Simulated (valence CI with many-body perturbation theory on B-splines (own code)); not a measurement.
**Og53+: key properties**

Computed by configuration interaction combined with many-body perturbation theory (CI+MBPT): five valence electrons over a frozen Dirac-Fock core [Kr] 4d10 4f14, a basis of 9 s, 9 p, 8 d, 6 f, 3 g, 1 h functions for each j, with the one-electron correlation potential Σ1 (screened to all orders), the two-electron term Σ2, the three-electron term Σ3, Breit, model QED; selected single and double excitations, second order for the rest (own B-spline code, finite nucleus).

The last digits are not significant, and no measured levels were compared; by estimate large intervals hold to a few tenths of a per cent, small ones and those within an open d or f shell to about a per cent. The list stops below the first excitations out of the core. The start configuration was taken from a lighter ion of the sequence.

Levels are named by their leading jj configuration (3d3/2^4 stands for four electrons in 3d with j = 3/2), which in mixed levels can hold well under half, so a name can repeat and another be missing.

Rates and lifetimes use the calculated energies. Strong lines usually hold to 10 to 20 %, long lifetimes can be off by a factor of two.

Problem. What is the ground level?

Solution. (5s^2 5p1/2^2 5p3/2) J=3/2, composition 49 % 5s2.5p3 2P° + 28 % 5s2.5p3 2D° + 23 % 5s2.5p3 4S°, g = 1.334.

Problem. Among levels below 420.23 eV, which E1 lines absorb most strongly from the ground level?

Solution. to (5s^2 5p1/2^2 5d5/2) J=5/2 at 4.798 nm, f = 0.616; to (5s^2 5p1/2^2 5d3/2) J=3/2 at 6.515 nm, f = 0.0471.

Problem. What is the ionisation energy?

Solution. 2426.3 eV.

Problem. Where does the other parity begin?

Solution. At (5s^2 5p1/2^2 5d3/2) J=3/2, 190.31 eV.

Problem. How well does LS coupling describe the low levels?

Solution. Among the lowest 6 levels the leading LS term, summed over configurations, holds 64 % on average. For single configurations the figures are 64 % in LS and 100 % in jj coupling. Terms mix most in the J = 5/2 level at 258.42 eV, where the leading one holds 36 %.

Cost: the calculation behind this needed 80 s of wall time on one thread of Intel Xeon 6975P-C (Granite Rapids). The host was shared, so the time is rough.
